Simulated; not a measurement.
Starting geometry of a relaxation: Ge2H4O2, drawn as [O]=[Ge]([OH])[GeH3].

```xyz
8

O      2.2559    -0.8517    -0.1064
O      1.5374     2.0832    -0.2810
Ge    -1.3477    -0.0523    -0.0469
Ge     0.9128     0.5431    -0.4187
H      2.2529    -1.1657     0.8430
H     -1.5755    -0.5769     1.3790
H     -2.2225     1.1745    -0.3163
H     -1.8134    -1.1541    -1.0527
```
Charge 0, spin multiplicity 1.

Calculation: PBE0/def2-TZVP, restricted as run.

After 10 energy evaluations the energy has fallen by 17.3 kcal/mol and the intended bonds are there. The end point (C1): not proven a minimum (small imaginary modes left: 37i cm⁻¹).

Final geometry:
```xyz
8

O      2.1678    -0.6107     0.2112
O      1.5873     2.1495    -0.5904
Ge    -1.2964    -0.0752    -0.0001
Ge     1.0196     0.6774    -0.1765
H      1.7483    -1.4431     0.4468
H     -1.5127    -0.6186     1.4182
H     -2.2065     1.1187    -0.2856
H     -1.5076    -1.1980    -1.0236
```

Another start of this set ends 38.3 kcal/mol lower at this level (bonds 3 Ge–H, 3 Ge–O, 1 H–O; Cs). Bonds are judged by distance (1.2 times the sum of covalent radii, 1.32 for bridging hydrogen, 1.5 where pieces are held stiffly; atoms across a flat four-ring of two O, N, S or halogen bridges, and doubly bridged s-block atoms, are not joined).
